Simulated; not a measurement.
Input: A basis named .json is the Basis Set Exchange file of that set.

Input:
```yaml
crystal:
  periodic: [false, false, false]
  atoms:
    - {symbol: C, position_ang: [1.59313510, -0.63906756, -0.11543434]}
    - {symbol: C, position_ang: [1.43638359, 0.92210247, 0.21526977]}
    - {symbol: C, position_ang: [-0.06425195, 0.63991867, 0.13555457]}
    - {symbol: C, position_ang: [0.06425195, -0.63991867, -0.13555457]}
    - {symbol: C, position_ang: [-1.43638359, -0.92210247, -0.21526977]}
    - {symbol: C, position_ang: [-1.59313510, 0.63906756, 0.11543434]}
    - {symbol: H, position_ang: [2.09495382, -0.84999760, -1.06186465]}
    - {symbol: H, position_ang: [2.07230299, -1.22018753, 0.67497161]}
    - {symbol: H, position_ang: [1.85029781, 1.58665927, -0.54570535]}
    - {symbol: H, position_ang: [1.82764698, 1.21646933, 1.19113091]}
    - {symbol: H, position_ang: [-1.82764698, -1.21646933, -1.19113091]}
    - {symbol: H, position_ang: [-1.85029781, -1.58665927, 0.54570535]}
    - {symbol: H, position_ang: [-2.07230299, 1.22018753, -0.67497161]}
    - {symbol: H, position_ang: [-2.09495382, 0.84999760, 1.06186465]}
basis:
  gaussian:
    orbitals: def2-QZVPP.json
hamiltonian:
  xc: {name: PBE0}
```

Task: What final total energy does it print?

Result: -233.12883 Eh (PBE0/def2-QZVPP). The basis has 582 functions.
